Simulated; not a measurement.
An input meant for the cluster In₃P₃⁺ (charge 1, quartet; atoms displaced at random, 0.03 Å in each coordinate).

```yaml
crystal:
  periodic: [false, false, false]
  atoms:
    - {symbol: In, position_ang: [-1.055800, -2.155717, -1.893273]}
    - {symbol: In, position_ang: [2.608933, 0.808410, 1.560549]}
    - {symbol: In, position_ang: [-2.434716, 0.264489, 0.464613]}
    - {symbol: P, position_ang: [0.032598, 1.548490, 0.415251]}
    - {symbol: P, position_ang: [0.326833, -0.779917, 0.720158]}
    - {symbol: h, position_ang: [0.547058, 0.309967, -1.270524]}
basis:
  gaussian: {orbitals: def2-mTZVPP}
total_charge: 1
magnetization: {spin_polarized: true, initial_magnetization: 3}
hamiltonian: {xc: {name: B97M-V}}
output: {forces: true}
```

```sh
$ dft run in.yaml --threads 4 --pin off --events-out ev --progress --plain --max-ram 4787MiB
```

(1) Predict how the program answers.

## Answers

(1) The input was rejected before any iteration. An element symbol is wrong.
```
Error: YAML parse error: error: line 9 column 16: `h` is not an element symbol (H … Og, case-exact)
 7 |     - {symbol: P, position_ang: [0.032598, 1.548490, 0.415251]}
 8 |     - {symbol: P, position_ang: [0.326833, -0.779917, 0.720158]}
 9 |     - {symbol: h, position_ang: [0.547058, 0.309967, -1.270524]}
10 | basis:
11 |   gaussian: {orbitals: def2-mTZVPP}
```

Time and hardware: the run behind this (6 atoms in its input) lasted 0.05 s of wall time on 4 threads of Arm Neoverse V1. The host was shared, so the time is rough. The program was a development build.
